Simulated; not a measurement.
Values are calculated unless marked as measured or tabulated.
Ionisation ladder of mendelevium, from Md I to Md XXII. Each ion is in the ground configuration listed by NIST, and IE = E(next ion) - E(this ion). Level of theory: scalar-relativistic Kohn-Sham, r2SCAN, spin-polarised, spherical densities, finite nucleus; open shells are filled with parallel spins first (spin-orbit coupling, left out, can overturn this in heavy ions); meta-GGA in the generalised Kohn-Sham scheme; Fermi nuclear charge, rms radius 5.89 fm (estimated from 0.836 A^(1/3) + 0.57 fm) (a radial shooting solver on a logarithmic mesh with Libxc functionals).

species,configuration,E (hartree),"IE, Delta-SCF (eV)",-e(HOMO) (eV),HOMO,"IE, NIST (eV)",kind,error (eV)
Md I,[Rn] 5f13 7s2,-35612.7090,6.338,4.151,7s down,6.6,semi-emp.,-0.242
Md II,[Rn] 5f13 7s1,-35612.4761,12.652,10.128,7s up,12.4,semi-emp.,+0.252
Md III,[Rn] 5f13,-35612.0112,27.346,19.893,5f down,24.3,semi-emp.,+3.046
Md IV,[Rn] 5f12,-35611.0062,43.171,34.972,5f down,40.0,semi-emp.,+3.171
Md V,[Rn] 5f11,-35609.4197,60.285,51.483,5f down,54,theory,+6.185
Md VI,[Rn] 5f10,-35607.2043,78.488,69.170,5f down,76,theory,+2.488
Md VII,[Rn] 5f9,-35604.3199,97.647,87.874,5f down,96,theory,+1.647
Md VIII,[Rn] 5f8,-35600.7314,117.66,107.48,5f down,115,theory,+2.6
Md IX,[Rn] 5f7,-35596.4074,146.38,134.38,6p down,144,theory,+2.5
Md X,[Rn] 5f6,-35591.0280,168.62,152.99,6p down,162,theory,+6.6
Md XI,[Rn] 5f5,-35584.8313,191.57,172.16,6p down,187,theory,+4.6
Md XII,[Rn] 5f4,-35577.7914,162.23,191.88,6p down,215,theory,-52.8
Md XIII,[Hg] 5f7 6p2,-35571.8296,223.76,206.33,6p up,240,theory,-16.2
Md XIV,[Hg] 5f6 6p2,-35563.6067,234.50,226.20,6p up,260,theory,-25.5
Md XV,[Hg] 5f6 6p1,-35554.9890,251.45,243.17,6p up,282,theory,-30.6
Md XVI,[Hg] 5f6,-35545.7485,289.34,276.63,5f up,307,theory,-17.7
Md XVII,[Hg] 5f5,-35535.1153,315.24,302.24,5f up,334,theory,-18.8
Md XVIII,[Hg] 5f4,-35523.5306,341.69,328.43,5f up,360,theory,-18.3
Md XIX,[Hg] 5f3,-35510.9737,368.67,355.16,5f up,386,theory,-17.3
Md XX,[Hg] 5f2,-35497.4252,396.16,382.41,5f up,412,theory,-15.8
Md XXI,[Hg] 5f1,-35482.8667,424.09,410.14,5f up,438,theory,-13.9
Md XXII,[Hg],-35467.2816,466.47,456.96,6s,462,theory,+4.5

Reference values: NIST Atomic Spectra Database (exp. = measured, semi-emp. = semi-empirical, theory = theoretical value adopted there). Errors are taken from the NIST values before rounding. The ionisation energy per charge of the ion left behind rises most, in proportion, at Md III ([Rn] 5f13), from 6.326 to 9.115 eV. Against the entries that are not theoretical the mean signed error is +4.7 % and the largest +12.5 %. Open shells are spherical and high-spin; term and fine-structure splittings are not resolved. Spin-orbit splitting is averaged out at the scalar-relativistic level. Where the value falls from one ion to the next, the NIST configurations are not the lowest of this model.

Run times: 23 timed runs behind this took 0.34 to 0.44 s of wall time each (median 0.38 s), on one thread (processor not recorded).
